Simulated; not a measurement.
Reactions of H2O2Si, SMILES `O[Si]O`.

Isolated molecules relaxed with PBE0-D4/def2-TZVP; ΔE leaves out vibrations. CCSD(T)/CBS is the MP2 limit (def2-TZVPP, def2-QZVPP) plus CCSD(T) − MP2 in def2-TZVPP, frozen cores. Small cases extrapolate CCSD(T) itself. DFT in def2-TZVPP. B3LYP here is the variant with VWN-RPA as its local correlation; programs differ in this. Elements past krypton have def2 core potentials. For Br, In outer-core shells are correlated without core-valence functions, which leaves a few kJ/mol of doubt a bond. Scalar relativity is left out up to krypton. Each species was taken in one conformer, which may not be the lowest.

| reaction | B2PLYP (kJ/mol) | B3LYP-D4 (kJ/mol) | HF/CBS(def2) (kJ/mol) | CCSD(T)/CBS(def2) (kJ/mol) |
| --- | --- | --- | --- | --- |
| `O[Si]O` + H₂S → `O[Si]S` + H₂O | 59 | 54 | 71 | 54 |
| `O[Si]O` + `CNC` → `CN(C)[Si]O` + H₂O | 46 | 40 | 63 | 37 |
| `O[Si]O` + CH₃SH → `CS[Si]O` + H₂O | 49 | 43 | 65 | 41 |
| `O[Si]O` + `[Br][InH2]` → `O[Si]Br` + `[OH][InH2]` | 114 | 112 | 142 | 113 |

Largest T1 diagnostic: 0.017, for `[OH][InH2]`.

Extrapolated directly: `O[Si]O` + H₂S → `O[Si]S` + H₂O; `O[Si]O` + CH₃SH → `CS[Si]O` + H₂O.

Wall-clock times of runs on species here (3 to 12 atoms): PBE0-D4/def2-TZVPP single point (11 runs), 0.2 to 9.6 s each; PBE0-D4/def2-TZVP vibrational analysis (10 runs), 0.8 s to 2.8 min each. They ran on 2 to 4 threads of various AMD EPYC and Intel Xeon processors (where recorded). Some hosts were shared with other jobs. The program was a development build.
